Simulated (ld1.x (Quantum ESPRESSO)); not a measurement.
fermium (Fm): RRKJ pseudisation with PBE, scalar-relativistic reference atom.

- Element: fermium
- Generator: ld1.x (Quantum ESPRESSO) 7.5
- Type: norm-conserving RRKJ (Kleinman–Bylander form)
- Functional: PBE
- Relativity: scalar-relativistic
- Frozen core: [Xe] 4f14 5d10
- Valence charge: 22
- Reference configuration: 5f12 6s2 6p6 6d0 7s1.75 7p0.25
- Partial waves: 6s (bound): rc 1.25 bohr; 6p (bound): rc 1.75 bohr; 6d (bound, empty): rc 3.70 bohr; 5f (bound): rc 1.15 bohr
- Local potential: all-electron potential smoothed inside 1.55 bohr (lloc = -1)
- Core correction: a·sin(br)/r model core inside 0.90 bohr

Occupied shells without a wave of their own: 7p, 7s. They enter only through the test configuration that unscreens the potential, and ld1.x also counts them in the model core charge.

All-electron outer shells of the reference configuration (PBE, scalar-relativistic, ld1.x):

```json
{"shell": "5p", "level (eV)": "-282.61", "outermost node (bohr)": "0.36", "outermost maximum (bohr)": "0.61"}
{"shell": "5d", "level (eV)": "-137.00", "outermost node (bohr)": "0.37", "outermost maximum (bohr)": "0.68"}
{"shell": "6s", "level (eV)": "-60.59", "outermost node (bohr)": "0.66", "outermost maximum (bohr)": "1.14"}
{"shell": "6p", "level (eV)": "-25.42", "outermost node (bohr)": "0.76", "outermost maximum (bohr)": "1.39"}
{"shell": "5f", "level (eV)": "-5.49", "outermost node (bohr)": "0.37", "outermost maximum (bohr)": "0.82"}
{"shell": "7s", "level (eV)": "-4.37", "outermost node (bohr)": "1.50", "outermost maximum (bohr)": "3.18"}
{"shell": "7p", "level (eV)": "-1.07", "outermost node (bohr)": "1.99", "outermost maximum (bohr)": "4.99"}
{"shell": "6d", "level (eV)": "-0.84", "outermost node (bohr)": "0.91", "outermost maximum (bohr)": "2.39"}
```

Q: Does the generator finish with these settings?

A: No. ld1.x (Quantum ESPRESSO) 7.5 stopped with "compute_chi: n is too large": the Bessel-function wave could not be built (negative determinant in compute_phi), and the routine for χ then failed on it.

Cost: the run behind this lasted 0.17 s of wall time on one thread (processor not recorded).
